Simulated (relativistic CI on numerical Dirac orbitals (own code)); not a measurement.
# Bh⁸⁸⁺: q coefficients and field-shift factors

Computed by Dirac-Coulomb-Breit CI, KLI orbitals optimised for each configuration, derivatives by finite differences, unscaled Slater integrals, QED left out (own radial code, finite nucleus).

CI space (outside the closed core [Ne]): 3s2 3p6 3d, 3s2 3p5 3d2, 3s2 3p4 3d3, 3s 3p6 3d2, 3p6 3d3, 3s 3p5 3d3, 3s2 3p6 4s, 3s2 3p6 4p. Levels of other configurations are missing.

With x = (α/α₀)² − 1 an excitation energy changes as ω = ω₀ + qx; K = 2q/ω₀ is the relative enhancement. Terms are leading LS components, so labels can repeat. The field-shift factor is F = δν/δ⟨r²⟩ for the transition from the lowest level.

Lowest level 3s2 3p6 3d 2D_3/2.

```csv
Level,ω₀ (cm⁻¹),q (cm⁻¹),F (GHz/fm²)
3s2 3p6 3d 2D_5/2,3427126,3.59e+06,659
3s2 3p5 3d2 4D°_3/2,3439658,413100,456
3s2 3p5 3d2 4D°_1/2,3509547,439400,464
3s2 3p5 3d2 4F°_5/2,3529043,400400,467
3s2 3p5 3d2 2G°_7/2,3536089,375000,471
3s2 3p5 3d2 2P°_3/2,3882223,451000,483
3s2 3p5 3d2 4D°_5/2,6776844,3.983e+06,1120
3s2 3p5 3d2 4G°_9/2,6815699,3.941e+06,1150
3s2 3p5 3d2 4F°_7/2,6873604,3.965e+06,1150
3s2 3p5 3d2 4D°_3/2,6933782,3.992e+06,1110
3s2 3p5 3d2 2H°_11/2,6945080,3.912e+06,1160
3s2 3p5 3d2 4P°_5/2,6949024,3.976e+06,1130
3s2 3p5 3d2 2G°_7/2,6972583,3.954e+06,1130
3s2 3p4 3d3 2D_3/2,7050904,863500,1020
3s2 3p5 3d2 2S°_1/2,7074229,3.998e+06,1110
3s2 3p4 3d3 4P_1/2,7122596,895800,1020
3s2 3p5 3d2 2G°_7/2,7124436,3.973e+06,1130
3s2 3p4 3d3 2F_7/2,7143252,832000,1040
3s2 3p4 3d3 2F_5/2,7145756,851500,1010
3s2 3p5 3d2 4D°_5/2,7152352,3.996e+06,1140
3s2 3p5 3d2 2G°_9/2,7178151,3.955e+06,1140
3s2 3p5 3d2 4S°_3/2,7208283,4.017e+06,1130
3s2 3p4 3d3 2D_3/2,7424468,892700,993
```

At this charge energies of transitions that change n are usually good to better than 1 %, and those within a shell (Δn = 0) to a few per cent.

(1) Which transition from the lowest level has the largest |K|?

Results:

(1) 3s2 3p6 3d 2D_5/2 at 3427126 cm⁻¹, K = 2.1.
